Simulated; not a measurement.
The numbers below are computed, except where a source is named.
Hg+, 79 electrons, occupied as [Xe] 4f14 5d10 6d1 (not the ground configuration). Level of theory: Dirac Kohn-Sham, OLYP, spin-unpolarised, spherical densities, point nucleus; open shells are shared between the two j in proportion to 2j + 1 (a radial shooting solver on a logarithmic mesh with Libxc functionals).

Unscreened Slater integrals over Kohn-Sham orbitals (hartree). Large and small components are both included.

integral             value
F0(6d5/2,6d5/2)    0.14995
F2(6d5/2,6d5/2)   0.081668
F4(6d5/2,6d5/2)   0.054570
F0(6d5/2,6d3/2)    0.15133
F2(6d5/2,6d3/2)   0.082287
G2(6d5/2,6d3/2)   0.082240
G4(6d5/2,6d3/2)   0.054900
F0(6d5/2,5d5/2)    0.19265
F2(6d5/2,5d5/2)   0.027202
F4(6d5/2,5d5/2)  0.0099750
G0(6d5/2,5d5/2)  0.0058522
G2(6d5/2,5d5/2)  0.0068941
G4(6d5/2,5d5/2)  0.0054523
F0(6d5/2,5d3/2)    0.19300
F2(6d5/2,5d3/2)   0.026049
G2(6d5/2,5d3/2)  0.0068709
G4(6d5/2,5d3/2)  0.0053790
F0(6d3/2,6d3/2)    0.15278
F2(6d3/2,6d3/2)   0.083002
F0(6d3/2,5d5/2)    0.19609
F2(6d3/2,5d5/2)   0.028217
G2(6d3/2,5d5/2)  0.0067066
G4(6d3/2,5d5/2)  0.0053599
F0(6d3/2,5d3/2)    0.19643
F2(6d3/2,5d3/2)   0.026972
G0(6d3/2,5d3/2)  0.0055849
G2(6d3/2,5d3/2)  0.0065987
F0(5d5/2,5d5/2)    0.62103
F2(5d5/2,5d5/2)    0.32090
F4(5d5/2,5d5/2)    0.21225
F0(5d5/2,5d3/2)    0.63236
F2(5d5/2,5d3/2)    0.32672
G2(5d5/2,5d3/2)    0.32623
G4(5d5/2,5d3/2)    0.21598
F0(5d3/2,5d3/2)    0.64439
F2(5d3/2,5d3/2)    0.33355

Cost: the run behind this took 0.29 s (wall time) on one thread (processor not recorded).
